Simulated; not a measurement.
Results of a calculation; reference values are marked as such.
Task: These are the eigenvalues of the occupied orbitals of an atom or ion with whole-number occupations (eV). Level of theory: scalar-relativistic Kohn-Sham, BLYP, spin-unpolarised, spherical densities, point nucleus (a radial shooting solver on a logarithmic mesh with Libxc functionals).

| orbital | eigenvalue |
|---|---|
| 1s | -98667.19 |
| 2s | -17971.32 |
| 2p | -15232.96 |
| 3s | -4411.370 |
| 3p | -3637.486 |
| 3d | -2897.821 |
| 4s | -1055.566 |
| 4p | -802.3186 |
| 4d | -524.6931 |
| 4f | -222.0809 |
| 5s | -207.1133 |
| 5p | -133.1715 |
| 5d | -51.6311 |
| 6s | -26.9027 |
| 6p | -12.0729 |
| 7p | -1.0924 |

Which element is it, and in what charge state? The configuration may be excited.

Result: Z = 86, radon, charge 0: Rn in [Hg] 6p5 7p1. The list shows which subshells hold electrons but not how many an open one holds; the 1s level, -3626 hartree, gives Z - s = 85.2 by -(Z - s)^2/2, which with screening and relativity narrows Z to a few neighbours, and the depths of the outer levels then fix element, charge and occupations together.

The run behind this took 0.16 s of wall time on one thread (processor not recorded).
